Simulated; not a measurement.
An input meant for the cluster Au2Cl2 (charge 0, singlet; atoms displaced at random, 0.15 Å in each coordinate).

```yaml
crystal:
  periodic: [false, false, false]
  atoms:
    - {symbol: Au, position_ang: [0.166322, 2.832788, 0.148241]}
    - {symbol: Au, position_ang: [-0.671936, -2.349030, 0.363353]}
    - {symbol: Cl, position_ang: [4.791794, -1.300732, -0.294901]}
    - {symbol: Cl, position_ang: [-4.512758, 1.080337, 0.478004]}
basis:
  gaussian: {orbitals: def2-mTZVPP}
hamiltonian: {xc: {name: wB97M-V}}
output: {forces: true}
```

```sh
$ dft run in.yaml --threads 4 --pin off --events-out ev --progress --plain --max-ram 3916MiB
```

It prints (some lines left out):

```
Functional definition: wB97M-V
1340 factors; integrals over basis functions are off by at most 1.7e-4 eV
323 factors; integrals over basis functions are off by at most 6.2e-5 eV
mean field evaluation 1: about -32413.7523 eV, gradient 3.8e1 eV
mean field evaluation 2: about -32341.7965 eV, gradient 8.3e1 eV
mean field evaluation 4: about -32414.8902 eV, gradient 3.2e1 eV
mean field evaluation 8: about -32415.0288 eV, gradient 2.8e1 eV
mean field evaluation 16: about -32418.9973 eV, gradient 5.0e-2 eV
mean field evaluation 32: about -32418.4108 eV, gradient 1.0e1 eV
mean field -32418.99744401 eV, -1191.3761816816 hartree, gradient 8.0e-6 eV, S^2 0.000000; 6 other end points of the search recorded, 0 dependent functions left out
reference -32418.99751204 eV, -1191.3761841817 hartree; 36, 36 occupied and 90, 90 virtual orbitals, 1340 factors
Total energy: -32418.99751204 eV, -1191.3761841817 hartree
Atom 0 at     0.166322     2.832788     0.148241 Å, force    -0.445220    -0.230450     0.026231 eV/Å
Atom 1 at    -0.671936    -2.349030     0.363353 Å, force     0.210753     0.167894    -0.040710 eV/Å
Atom 2 at     4.791794    -1.300732    -0.294901 Å, force    -0.467064     0.004576     0.055593 eV/Å
Atom 3 at    -4.512758     1.080337     0.478004 Å, force     0.701531     0.057980    -0.041115 eV/Å
Dipole moment:    -0.388743     0.447534     0.167971 e Å
```

**Question.** Something in this input is off. What?

**Answer.** The geometry is stretched to more than twice its size. The calculation finished and met its thresholds. The result belongs to that input, not to the species as meant.

Time and hardware: the run behind this (4 atoms in its input) took 14 s of wall time on 4 threads of Arm Neoverse V2. The host was shared with other jobs. The program was a development build.
